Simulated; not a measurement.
Results of a calculation; reference values are marked as such.
All-electron atom: the thorium ion Th30+ in [Kr] 4d10 4f14.

Level of theory: scalar-relativistic Kohn-Sham, PBE, spin-polarised, spherical densities, finite nucleus; Fermi nuclear charge, rms radius 5.7848 fm (a radial shooting solver on a logarithmic mesh with Libxc functionals).

Energy parts (eV):
part                       energy
total                  -708184.40
kinetic                 825949.65
electron-nucleus      -1733528.18
Hartree                 210856.57
exchange-correlation    -11462.45

Orbitals (lengths in bohr, moments of r in powers of bohr):
1s: occ. 2; eigenvalue (eV) -110787.2; <r> 0.01410; <1/r> 117.9
2s: occ. 2; eigenvalue (eV) -21243.54; <r> 0.05921; <1/r> 27.79
2p: occ. 6; eigenvalue (eV) -17932.00; <r> 0.05484; <1/r> 23.50
3s: occ. 2; eigenvalue (eV) -5943.422; <r> 0.1525; <1/r> 10.28
3p: occ. 6; eigenvalue (eV) -5017.250; <r> 0.1562; <1/r> 9.064
3d: occ. 10; eigenvalue (eV) -4186.547; <r> 0.1418; <1/r> 8.434
4s: occ. 2; eigenvalue (eV) -2090.983; <r> 0.3289; <1/r> 4.515
4p: occ. 6; eigenvalue (eV) -1784.285; <r> 0.3516; <1/r> 4.011
4d: occ. 10; eigenvalue (eV) -1466.669; <r> 0.3621; <1/r> 3.649
4f: occ. 14; eigenvalue (eV) -1128.450; <r> 0.3529; <1/r> 3.338

The highest occupied level is 4f at -1128.4 eV. For comparison, the ionisation energy in NIST's Atomic Spectra Database is 1090 eV (theoretical). In exact Kohn-Sham theory the highest level is minus the ionisation energy, but local and semilocal functionals leave it too shallow, through self-interaction and a potential that decays too fast; potentials with the right tail come closer. The electron density at the nucleus is 5.717e+06 e/bohr^3 (large components only). The density falls to 0.001 e/bohr^3 at r = 1.16 bohr. Summed over all electrons, <r^2> = 5.095 bohr^2, which gives a Langevin (diamagnetic) susceptibility term of -4.04 x 10^-6 cm^3/mol.

Beside tabulated values, note that scalar-relativistic runs lack spin-orbit coupling.

Run time: the calculation behind this took 0.22 s of wall time on one thread (processor not recorded).
